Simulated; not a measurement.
Question: Successive ionisation energies (eV) of one element, from differences of total energies of ions in their ground configurations, starting at charge 88: 27482, 28061, 28379, 116130, 117428. All-electron calculation, non-relativistic Kohn-Sham, LDA (Slater exchange, Perdew-Wang correlation), spin-unpolarised, spherical densities, point nucleus; relativity is left out, which matters for an element this heavy. Program: a radial shooting solver on a logarithmic mesh with Libxc functionals. Which element is it?

Answer: Neptunium (Z = 93). The first species listed is Np88+ in [He] 2s2 2p1, the last Np92+ in 1s1.

Timing: 5 timed runs behind this took 0.02 to 0.03 s of wall time each (median 0.02 s), on one thread (processor not recorded).
